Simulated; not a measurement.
One change: `CO[SiH](F)O[SiH3]` becomes `CO[SiH](F)N=C=O`.

PBE0-D4/def2-TZVP geometries, multiplicity 1. Each molecule was computed in one conformer, which needn't be the lowest.

| property | `CO[SiH](F)O[SiH3]` |
| --- | --- |
| HOMO–LUMO gap (PBE/def2-TZVPP) / eV | 6.50 |
| HOMO energy (PBE0/def2-TZVPP) / eV | -8.79 |
| HOMO energy (PBE/def2-TZVPP) / eV | -7.18 |
| HOMO–LUMO gap (ωB97M-V/def2-TZVPP) / eV | 13.11 |
| HOMO energy (ωB97M-V/def2-TZVPP) / eV | -11.22 |
| size of the dipole moment (B3LYP/def2-TZVPP) / D | 1.53 |

Q: What does the change do to each property? (Estimate.)

A: the program gave:
| property | `CO[SiH](F)N=C=O` | shift |
| --- | --- | --- |
| HOMO–LUMO gap (PBE/def2-TZVPP) / eV | 6.74 | 0.24 |
| HOMO energy (PBE0/def2-TZVPP) / eV | -8.95 | -0.16 |
| HOMO energy (PBE/def2-TZVPP) / eV | -7.37 | -0.19 |
| HOMO–LUMO gap (ωB97M-V/def2-TZVPP) / eV | 13.60 | 0.49 |
| HOMO energy (ωB97M-V/def2-TZVPP) / eV | -11.29 | -0.07 |
| size of the dipole moment (B3LYP/def2-TZVPP) / D | 1.77 | 0.24 |

With PBE0 the HOMO falls by 0.16 eV and the LUMO rises by 0.16 eV, so the gap widens by about 0.32 eV. PBE moves the HOMO by -0.19 eV and ωB97M-V by -0.07 eV. Dipoles are sizes alone; their direction can turn.

B3LYP here is the variant with VWN-RPA as its local correlation; programs differ in this.

Positive LUMOs are unbound, so they and the gaps depend on the basis.

Wall-clock times of runs on species here (11 to 13 atoms): B97M-V/def2-TZVPP single point, 12 s; PBE0-D4/def2-TZVPP single point (2 runs), 8 to 27 s each; wB97M-V/def2-TZVPP single point (2 runs), 10 to 31 s each; PBE0-D4/def2-TZVP vibrational analysis, 68 s; PBE0-D4/def2-TZVP relaxation (2 runs), 76 to 97 s each. They ran on one NVIDIA H100 GPU, with 2 threads of AMD EPYC 7R13. The hosts and some GPUs were shared, and the program was a development build.
